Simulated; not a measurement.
A nudged elastic band was laid between two geometries of H2 + H3InO3 (9 atoms, charge 0, multiplicity 1).

Theory: RKS B3LYP-D4/def2-SVP.

```
movable images  : 7
climbing image  : yes
spring          : 5.0 eV/Å²
optimiser       : quadratic models (default)
start path      : through a guess of the saddle point
force threshold : 0.03 eV/Å
iteration limit : 60
end points      : relaxed
```

Image 0:

```xyz
9
Properties=species:S:1:pos:R:3
In 0.061 -0.464 0.171
O -0.066 -0.347 2.171
H -0.984 -0.281 2.471
O 1.885 -0.544 -0.631
H 1.829 -0.595 -1.596
O -1.499 -0.517 -1.096
H -2.352 -0.559 -0.640
H 0.095 2.616 1.012
H 0.075 2.060 1.536
```

Image 8:

```xyz
9
Properties=species:S:1:pos:R:3
In 0.245 0.867 -0.189
O -0.095 0.026 2.007
H -0.927 -0.295 1.548
O 1.695 -0.257 -1.011
H 1.538 -1.205 -0.902
O -1.569 -0.135 -0.028
H -1.756 -0.837 -0.665
H 0.284 2.571 -0.070
H -0.372 0.634 2.707
```

(1) What changes between the two ends?

(2) What energy profile does the band end with?

(3) What is the geometry of the highest image?

Answers

(1) Bonds broken: H8–H9. Bonds formed: In1–H8, O2–H9. H2 + H3InO3 becomes H5InO3.

(2) The run converged. The highest image is number 5 of 0 to 8, 14.7 kcal/mol above the first end and 36.9 kcal/mol above the last; the last end lies 22.2 kcal/mol below the first. The profile has 2 maxima (images 1, 5) with wells between them (image 4): this band takes more than one step, which may be the mechanism or a detour left from its start path. A structure lower than the first end lies on the path between it and the top, so the climb from that side starts below the end, which may itself be a saddle point or a shallow side well. Neighbouring images differ by up to 1.3 eV, so the band resolves the path poorly. A vibrational analysis at the climbing image gives one clearly imaginary mode, 1168i cm⁻¹: a first-order saddle point. The orbitals stay closed-shell, which can raise the energy where a bond breaks towards radicals; this wasn't checked here.

```
image  path coordinate (Å)  energy (kcal/mol)  H8–H9 (Å)  In1–H8 (Å)  O2–H9 (Å)
    0                 0.00                0.0       0.76        3.19       2.49
    1                 0.93                1.3       0.76        2.77       2.70
    2                 1.87                1.0       0.76        2.84       2.68
    3                 2.80                0.5       0.76        2.81       2.71
    4                 3.74               -1.2       0.77        2.82       2.24
    5                 4.67               14.7       0.99        2.11       1.32
    6                 5.95              -15.7       2.38        1.74       0.97
    7                 7.24              -21.9       3.18        1.72       0.97
    8                 8.52              -22.2       3.45        1.71       0.97
```

(3) 
```xyz
9
Properties=species:S:1:pos:R:3
In -0.121 0.025 -0.035
O 0.080 0.088 2.106
H -0.685 -0.162 2.648
O 1.437 -0.634 -1.103
H 2.270 -0.496 -0.630
O -2.037 -0.195 -0.560
H -2.123 -0.496 -1.476
H 0.135 1.924 0.837
H 0.087 1.316 1.612
```

Run time: 6.7 min on 2 threads of Arm Neoverse V1 (shared host), peak memory 0.2 GiB.
